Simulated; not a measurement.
All-electron atom: neutral moscovium in [Rn] 5f14 6d9.75 7s2 7p3.25 (fractional occupations, a model configuration). Method: Dirac Kohn-Sham, Wu-Cohen GGA, spin-unpolarised, spherical densities, finite nucleus; open shells fill j = l - 1/2 first; Fermi nuclear charge, rms radius 6.1 fm (estimated from 0.836 A^(1/3) + 0.57 fm); computed with a radial shooting solver on a logarithmic mesh with Libxc functionals. Some entries of the table are withheld. Estimate them.

| orbital | occ. | eigenvalue (Ry) | <r> (bohr) |
|---|---|---|---|
| 1s1/2 | 2 | -15131.61 | 0.009321 |
| 2s1/2 | 2 | -3115.955 | 0.03817 |
| 2p1/2 | 2 | -3047.089 | 0.02928 |
| 2p3/2 | 4 | -2117.428 | 0.04324 |
| 3s1/2 | 2 | -840.3560 | (1) |
| 3p1/2 | 2 | -804.3569 | 0.09357 |
| 3p3/2 | 4 | -578.5390 | 0.1185 |
| 3d3/2 | 4 | -519.8909 | 0.1008 |
| 3d5/2 | 6 | -482.7094 | 0.1074 |
| 4s1/2 | 2 | -243.4713 | 0.2183 |
| 4p1/2 | 2 | -225.3113 | 0.2133 |
| 4p3/2 | 4 | -160.4028 | 0.2584 |
| 4d3/2 | 4 | -131.7020 | 0.2494 |
| 4d5/2 | 6 | -121.5479 | 0.2611 |
| 4f5/2 | 6 | -83.96092 | 0.2401 |
| 4f7/2 | 8 | -80.94707 | 0.2455 |
| 5s1/2 | 2 | -65.04329 | 0.4300 |
| 5p1/2 | 2 | -56.72678 | 0.4352 |
| 5p3/2 | 4 | -37.76836 | 0.5223 |
| 5d3/2 | 4 | (2) | 0.5488 |
| 5d5/2 | 6 | (3) | 0.5740 |
| 6s1/2 | 2 | -12.75863 | 0.8648 |
| 6p1/2 | 2 | -9.62530 | 0.9143 |
| 5f5/2 | 6 | -8.35847 | (4) |
| 5f7/2 | 8 | -7.77486 | (5) |
| 6p3/2 | 4 | -5.39475 | 1.136 |
| 6d3/2 | 4 | -1.72555 | (6) |
| 6d5/2 | 5.75 | -1.36234 | (7) |
| 7s1/2 | 2 | -1.27643 | 2.075 |
| 7p1/2 | 2 | -0.58043 | 2.519 |
| 7p3/2 | 1.25 | -0.20620 | 3.687 |

Answer. 
(1) 3s1/2 <r> (bohr): 0.1017
(2) 5d3/2 eigenvalue (Ry): -25.54020
(3) 5d5/2 eigenvalue (Ry): -22.91048
(4) 5f5/2 <r> (bohr): 0.6501
(5) 5f7/2 <r> (bohr): 0.6654
(6) 6d3/2 <r> (bohr): 1.420
(7) 6d5/2 <r> (bohr): 1.523

The calculation behind this took 0.31 s of wall time on one thread (processor not recorded).
